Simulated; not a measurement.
Gas-phase electronic energies from the program, PBE0-D4/def2-TZVP geometries. CCSD(T)/CBS adds triple-zeta CCSD(T) − MP2 to the extrapolated MP2 energy (def2 sets, frozen cores). DFT in def2-TZVPP. B3LYP here is the variant with VWN-RPA as its local correlation; programs differ in this. For Br outer-core shells are correlated without core-valence functions, which leaves a few kJ/mol of doubt a bond. Scalar relativity is left out up to krypton. Each species was taken in one conformer, which may not be the lowest.

Reaction (formal exchange of groups at a B–Br bond): `BBr` + `C[SiH](N)Cl` → `BC[SiH](N)Cl` + HBr

```
             level  ΔE (kJ/mol)  difference from CCSD(T)/CBS
            PBE-D4         69.5                         -3.3
           PBE0-D4         69.2                         -3.6
          B3LYP-D4         69.9                         -2.9
           ωB97X-V         69.5                         -3.3
            B2PLYP         75.1                          2.3
               PBE         73.0                          0.2
              PBE0         72.4                         -0.4
             B3LYP         75.4                          2.6
     HF/def2-TZVPP         79.2                          6.4
    MP2/def2-TZVPP         73.6                          0.8
SCS-MP2/def2-TZVPP         74.0                          1.2
CCSD(T)/def2-TZVPP         71.5                         -1.3
     HF/def2-QZVPP         78.4                          5.6
SCS-MP2/def2-QZVPP         74.4                          1.6
     MP2/CBS(def2)         74.9                          2.1
    CCSD/CBS(def2)         73.0                          0.2
       CCSD(T)/CBS         72.8                            0
```

Largest T1 diagnostic among the species: 0.010.

The D4 term adds −5.5 kJ/mol with B3LYP and −3.2 kJ/mol with PBE0; it sums over pairs of atoms, weighted by their polarisabilities, and B3LYP, whose exchange is more repulsive, gets the larger term. In def2-TZVPP, CCSD(T) changes the Hartree–Fock value by −7.7 kJ/mol (the triples alone add −0.2 kJ/mol) and MP2 changes it by −5.6 kJ/mol.

CCSD(T)/CBS has its own doubt, a few kJ/mol and more with outer-core shells, so smaller differences from it don't rank the levels.

Wall times of runs on species here (2 to 12 atoms): PBE-D4/def2-TZVPP single point (4 runs), 0.55 to 2.7 s each on 2 to 4 threads; CCSD(T)/def2-TZVPP single point (4 runs), 0.89 s to 2.8 min each on 2 to 4 threads, plus one NVIDIA H100 GPU for one of the runs; PBE0-D4/def2-TZVP relaxation (4 runs), 2.5 to 72 s each on 2 to 4 threads, plus one NVIDIA H100 GPU for one of the runs; MP2/def2-QZVPP single point (2 runs), 22 to 36 s each on 2 to 4 threads. They ran on AMD EPYC 7R13 or Arm Neoverse V2 (where recorded). Some hosts and some GPUs were shared with other jobs. The program was a development build.
